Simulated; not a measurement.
Reaction (formal exchange of groups at the Si–O bond): `CC[Si]O[SiH3]` + `NC(O)=S` → `CC[Si]N` + `OC(=S)O[SiH3]`

Calculated with an electronic-structure code (gas phase, PBE0-D4/def2-TZVP geometries, no zero-point term in ΔE). CCSD(T)/CBS adds triple-zeta CCSD(T) − MP2 to the extrapolated MP2 energy (def2 sets, frozen cores). One conformer a species, not always the lowest.

| species | MP2/def2-QZVPP energy (Eh) |
| --- | --- |
| `CC[Si]O[SiH3]` | -734.15242 |
| `NC(O)=S` | -567.41063 |
| `CC[Si]N` | -423.98777 |
| `OC(=S)O[SiH3]` | -877.55492 |

Work out ΔE.

ΔE = (-423.98777) + (-877.55492) − (-734.15242) − (-567.41063) = 0.02036 Eh = +0.55 eV. CCSD(T)/CBS gives +0.56 eV.

Largest T1 diagnostic among the species: 0.016.

From PBE to PBE0 (25 % exact exchange), in def2-TZVPP and without D4, ΔE moves by +0.05 eV. In def2-TZVPP, CCSD(T) changes the Hartree–Fock value by −0.23 eV (the triples alone add −0.05 eV) and MP2 changes it by −0.22 eV.

Wall times of runs on species here (7 to 13 atoms): PBE0-D4/def2-TZVPP single point (4 runs), 2.4 to 4.4 s each; PBE0-D4/def2-TZVP vibrational analysis (3 runs), 78 s to 4.2 min each. They ran on 2 to 4 threads of Arm Neoverse V1 (where recorded). Some hosts were shared, and the program was a development build.
